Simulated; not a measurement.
Results of a calculation; reference values are marked as such.
Sg, configuration [Rn] 5f14 6d4 7s2.

Level of theory: scalar-relativistic Kohn-Sham, PBEsol, spin-polarised, spherical densities, finite nucleus; open shells are filled with parallel spins first (spin-orbit coupling, left out, can overturn this in heavy ions); Fermi nuclear charge, rms radius 5.97 fm (estimated from 0.836 A^(1/3) + 0.57 fm) (a radial shooting solver on a logarithmic mesh with Libxc functionals).

Energy parts (Ry):
total: -80890.7459
kinetic: 102460.2266
electron-nucleus: -211490.8520
Hartree: 29350.4406
exchange-correlation: -1210.5612

Orbitals (lengths in bohr, moments of r in powers of bohr; <r^-3> diverges for s and p1/2; r(max) is where P^2 peaks):
1s up: occ. 1; eigenvalue (Ry) -12174.98; r(max) 0.006079; <r^2> 0.0001703
1s down: occ. 1; eigenvalue (Ry) -12174.98; r(max) 0.006079; <r^2> 0.0001703
2s up: occ. 1; eigenvalue (Ry) -2413.286; r(max) 0.03814; <r^2> 0.002494
2s down: occ. 1; eigenvalue (Ry) -2413.280; r(max) 0.03814; <r^2> 0.002494
2p up: occ. 3; eigenvalue (Ry) -1881.478; <r^-3> 89180; r(max) 0.03433; <r^2> 0.002456
2p down: occ. 3; eigenvalue (Ry) -1881.473; <r^-3> 89180; r(max) 0.03433; <r^2> 0.002455
3s up: occ. 1; eigenvalue (Ry) -636.1380; r(max) 0.1094; <r^2> 0.01610
3s down: occ. 1; eigenvalue (Ry) -636.1364; r(max) 0.1094; <r^2> 0.01610
3p up: occ. 3; eigenvalue (Ry) -492.9356; <r^-3> 22910; r(max) 0.1161; <r^2> 0.01854
3p down: occ. 3; eigenvalue (Ry) -492.9340; <r^-3> 22910; r(max) 0.1161; <r^2> 0.01854
3d up: occ. 5; eigenvalue (Ry) -395.3650; <r^-3> 2178; r(max) 0.09577; <r^2> 0.01569
3d down: occ. 5; eigenvalue (Ry) -395.3615; <r^-3> 2178; r(max) 0.09577; <r^2> 0.01569
4s up: occ. 1; eigenvalue (Ry) -175.4259; r(max) 0.2425; <r^2> 0.07231
4s down: occ. 1; eigenvalue (Ry) -175.4217; r(max) 0.2425; <r^2> 0.07231
4p up: occ. 3; eigenvalue (Ry) -128.9568; <r^-3> 6479; r(max) 0.2668; <r^2> 0.08877
4p down: occ. 3; eigenvalue (Ry) -128.9530; <r^-3> 6478; r(max) 0.2668; <r^2> 0.08877
4d up: occ. 5; eigenvalue (Ry) -91.78368; <r^-3> 576.1; r(max) 0.2693; <r^2> 0.09573
4d down: occ. 5; eigenvalue (Ry) -91.77908; <r^-3> 576.1; r(max) 0.2693; <r^2> 0.09573
4f up: occ. 7; eigenvalue (Ry) -55.67939; <r^-3> 134.5; r(max) 0.2282; <r^2> 0.08821
4f down: occ. 7; eigenvalue (Ry) -55.67514; <r^-3> 134.5; r(max) 0.2282; <r^2> 0.08820
5s up: occ. 1; eigenvalue (Ry) -42.51734; r(max) 0.4874; <r^2> 0.2860
5s down: occ. 1; eigenvalue (Ry) -42.50753; r(max) 0.4874; <r^2> 0.2860
5p up: occ. 3; eigenvalue (Ry) -27.31070; <r^-3> 1765; r(max) 0.5516; <r^2> 0.3767
5p down: occ. 3; eigenvalue (Ry) -27.30234; <r^-3> 1764; r(max) 0.5516; <r^2> 0.3767
5d up: occ. 5; eigenvalue (Ry) -14.17479; <r^-3> 134.7; r(max) 0.6104; <r^2> 0.4967
5d down: occ. 5; eigenvalue (Ry) -14.16636; <r^-3> 134.8; r(max) 0.6104; <r^2> 0.4963
5f up: occ. 7; eigenvalue (Ry) -2.17113; <r^-3> 19.66; r(max) 0.7037; <r^2> 0.8922
5f down: occ. 7; eigenvalue (Ry) -2.14353; <r^-3> 19.86; r(max) 0.7032; <r^2> 0.8761
6s up: occ. 1; eigenvalue (Ry) -6.66194; r(max) 0.9986; <r^2> 1.310
6s down: occ. 1; eigenvalue (Ry) -6.60819; r(max) 0.9966; <r^2> 1.296
6p up: occ. 3; eigenvalue (Ry) -2.99629; <r^-3> 289.0; r(max) 1.221; <r^2> 2.134
6p down: occ. 3; eigenvalue (Ry) -2.88671; <r^-3> 297.6; r(max) 1.214; <r^2> 2.094
6d up: occ. 4; eigenvalue (Ry) -0.32480; <r^-3> 8.922; r(max) 1.748; <r^2> 6.425
6d down: occ. 0; eigenvalue (Ry) -0.17346; <r^-3> 8.530; r(max) 1.732; <r^2> 7.533
7s up: occ. 1; eigenvalue (Ry) -0.55137; r(max) 2.510; <r^2> 9.765
7s down: occ. 1; eigenvalue (Ry) -0.41755; r(max) 2.572; <r^2> 10.95
7p up: occ. 0; eigenvalue (Ry) -0.10135; <r^-3> 16.78; r(max) 3.787; <r^2> 27.46

The highest occupied level is 6d up at -4.419 eV. Spin moment in Bohr magnetons: 4.

Run time: the calculation behind this took 0.62 s on one thread (processor not recorded).
